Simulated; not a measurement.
Bh+, 106 electrons, occupied as [Rn] 5f14 6d4 7s2. All-electron calculation, scalar-relativistic Kohn-Sham, r2SCAN, spin-polarised, spherical densities, finite nucleus; open shells are filled with parallel spins first (spin-orbit coupling, left out, can overturn this in heavy ions); meta-GGA in the generalised Kohn-Sham scheme; Fermi nuclear charge, rms radius 5.97 fm (estimated from 0.836 A^(1/3) + 0.57 fm). Program: a radial shooting solver on a logarithmic mesh with Libxc functionals.

Radial electron density D(r) = 4 pi r^2 rho(r):

```
   r/bohr * D(r) (the largest magnitude, 220, reaches the edge; | marks zero)
 0.001635 |                    *
 0.001918 |                       *
 0.002251 |                          *
 0.002621 |                             *
 0.003076 |                                *
  0.00358 |                                   *
 0.004202 |                                      *
 0.004891 |                                       *
  0.00574 |                                        *
 0.006682 |                                        *
 0.007842 |                                       *
 0.009203 |                                     *
  0.01071 |                                   *
  0.01257 |                                  *
  0.01464 |                                  *
  0.01718 |                                    *
  0.01999 |                                         *
  0.02346 |                                              *
  0.02732 |                                                   *
  0.03206 |                                                      *
  0.03762 |                                                     *
  0.04379 |                                                 *
  0.05139 |                                            *
  0.05983 |                                           *
  0.07021 |                                             *
  0.08174 |                                                  *
  0.09592 |                                                      *
   0.1117 |                                                   *
    0.131 |                                           *
   0.1538 |                                    *
    0.179 |                                    *
   0.2101 |                                        *
   0.2446 |                                        *
    0.287 |                                 *
   0.3341 |                       *
   0.3921 |                *
   0.4565 |               *
   0.5357 |               *
   0.6286 |              *
   0.7318 |           *
   0.8588 |        *
   0.9997 |      *
    1.173 |    *
    1.366 |  *
    1.603 | *
    1.866 |*
     2.19 |*
     2.57 |*
    2.991 *
     3.51 *
    4.087 *
    4.796 *
    5.583 *
    6.552 *
    7.627 *
```

D(r) has 5 maxima, at r = 0.00602, 0.0336, 0.0967, 0.229, 0.531 bohr, and minima at 0.0133, 0.0594, 0.165, 0.446 bohr, inside which lie 1.78, 10.57, 30.20, 62.91 electrons.

Timing: the calculation behind this took 0.35 s of wall time on one thread (processor not recorded).
